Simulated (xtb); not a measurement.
C₃H₁₂AlN, charge +1, doublet, from a rough starting geometry (GFN-xTB shapes and energies of metal compounds can be far from the true ones) (a state made from the parent by changing its charge; the spin is typed, not shown lowest); xtb 6.7.1 with GFN2-xTB.

Here is a job for xtb.
```
$ xtb mol.xyz --gfn 2 --chrg 1 --uhf 1 --opt vtight --json

# file mol.xyz
17

Al     0.92172549     1.23238122     1.15396699
H      2.38412757     0.82098839     0.83403057
H      0.31797833     2.59323748     0.49240277
H      0.27782971     0.79038303     2.50282231
C      0.36318636     0.17709277    -1.46510050
N     -0.08152984    -0.07480898    -0.10724967
C     -1.50105040     0.03271983     0.05906451
C      0.27905907    -1.41034655     0.27229410
H     -0.13575056    -0.52802240    -2.15679343
H      1.46359253     0.11683558    -1.51006798
H      0.09392484     1.18078507    -1.73490294
H     -1.76787019    -0.07566142     1.15210681
H     -2.07491088    -0.56035740    -0.60867678
H     -1.71618601     1.18476486    -0.15900457
H     -0.20422722    -2.20960016    -0.29011534
H      1.39885346    -1.51809367     0.24331453
H      0.06081098    -1.63692591     1.39723094
```

### Question
Write the output that xtb gives for this input, abridged.

### Answer

```
   ID    Z sym.   atoms
    1   13 Al     1
    2    1 H      2-4, 9-17
    3    6 C      5, 7, 8
    4    7 N      6

           -------------------------------------------------
          |                Calculation Setup                |
           -------------------------------------------------

           -------------------------------------------------
          |                 G F N 2 - x T B                 |
           -------------------------------------------------

          ...................................................
          :                      SETUP                      :
          :.................................................:
          :  # basis functions                  38          :
          :  # atomic orbitals                  37          :
          :  # shells                           23          :
          :  # electrons                        31          :
          :  max. iterations                   250          :
          :  Hamiltonian                  GFN2-xTB          :
          :  restarted?                      false          :
          :  GBSA solvation                  false          :
          :  PC potential                    false          :
          :  electronic temp.          300.0000000     K    :
          :  accuracy                    1.0000000          :
          :  -> integral cutoff          0.2500000E+02      :
          :  -> integral neglect         0.1000000E-07      :
          :  -> SCF convergence          0.1000000E-05 Eh   :
          :  -> wf. convergence          0.1000000E-03 e    :
          :  Broyden damping             0.4000000          :
          :  net charge                          1          :
          :  unpaired electrons                  1          :
          ...................................................

 iter      E             dE          RMSdq      gap      omega  full diag
   1    -15.9890064 -0.159890E+02  0.849E+00    5.02       0.0  T
   2    -16.1703827 -0.181376E+00  0.707E+00    5.27       1.0  T
   3    -16.2180174 -0.476348E-01  0.391E+00    5.37       1.0  T
   4    -16.1518899  0.661275E-01  0.389E+00    4.90       1.0  T
   5    -16.2140999 -0.622100E-01  0.333E+00    5.42       1.0  T
   6    -16.2349891 -0.208892E-01  0.209E+00    5.50       1.0  T
   7    -16.2376984 -0.270933E-02  0.175E+00    5.51       1.0  T
   8    -16.2021084  0.355900E-01  0.281E+00    5.40       1.0  T
[...]
 * total energy  :   -16.0819832 Eh     change       -0.1302594E-05 Eh
 * total energy  :   -16.0819846 Eh     change       -0.1448907E-05 Eh
 * total energy  :   -16.0819855 Eh     change       -0.8696644E-06 Eh
 * total energy  :   -16.0819862 Eh     change       -0.7293450E-06 Eh
 * total energy  :   -16.0819870 Eh     change       -0.7499687E-06 Eh
 * total energy  :   -16.0819875 Eh     change       -0.5191729E-06 Eh
 * total energy  :   -16.0819878 Eh     change       -0.2890445E-06 Eh
 * total energy  :   -16.0819880 Eh     change       -0.2194906E-06 Eh
 * total energy  :   -16.0819883 Eh     change       -0.2889185E-06 Eh
 * total energy  :   -16.0819885 Eh     change       -0.1890225E-06 Eh
 * total energy  :   -16.0819886 Eh     change       -0.1309450E-06 Eh
 * total energy  :   -16.0819887 Eh     change       -0.6794579E-07 Eh
   *** GEOMETRY OPTIMIZATION CONVERGED AFTER 35 ITERATIONS ***
         :: total energy             -16.081988664709 Eh    ::
[...]

Wiberg/Mayer (AO) data.
largest (>0.10) Wiberg bond orders for each atom

 ---------------------------------------------------------------------------
     #   Z sym  total        # sym  WBO       # sym  WBO       # sym  WBO
 ---------------------------------------------------------------------------
     1  13 Al   2.959 --     3 H    0.699     2 H    0.690     4 H    0.689
                             6 N    0.547
     2   1 H    0.739 --     1 Al   0.690
     3   1 H    0.796 --     1 Al   0.699
     4   1 H    0.739 --     1 Al   0.689
     5   6 C    3.946 --     6 N    0.983     9 H    0.958    10 H    0.958
                            11 H    0.938
     6   7 N    3.565 --     7 C    0.983     5 C    0.983     8 C    0.980
                             1 Al   0.547
     7   6 C    3.946 --     6 N    0.983    13 H    0.958    12 H    0.958
                            14 H    0.937
     8   6 C    3.943 --     6 N    0.980    15 H    0.962    17 H    0.960
                            16 H    0.959
     9   1 H    0.984 --     5 C    0.958
    10   1 H    0.990 --     5 C    0.958
    11   1 H    0.988 --     5 C    0.938
    12   1 H    0.990 --     7 C    0.958
    13   1 H    0.984 --     7 C    0.958
    14   1 H    0.988 --     7 C    0.937
    15   1 H    0.985 --     8 C    0.962
    16   1 H    0.990 --     8 C    0.959
    17   1 H    0.990 --     8 C    0.960
 ---------------------------------------------------------------------------

Topologies differ in total number of bonds
Writing topology from bond orders to xtbtopo.mol

molecular dipole:
                 x           y           z       tot (Debye)
 q only:        0.190       0.346       0.242
   full:        0.179       0.348       0.229       1.153
molecular quadrupole (traceless):
                xx          xy          yy          xz          yz          zz
 q only:       -0.563       1.236       0.664       0.891       1.583      -0.101
  q+dip:       -0.655       1.738       0.578       1.443       2.215       0.077
   full:       -1.111       2.767       1.122       2.119       3.531      -0.010

optimized geometry written to: xtbopt.xyz

           -------------------------------------------------
          | TOTAL ENERGY              -16.081988664709 Eh   |
          | GRADIENT NORM               0.000026744398 Eh/α |
          | HOMO-LUMO GAP               6.113591430563 eV   |
           -------------------------------------------------

normal termination of xtb
```
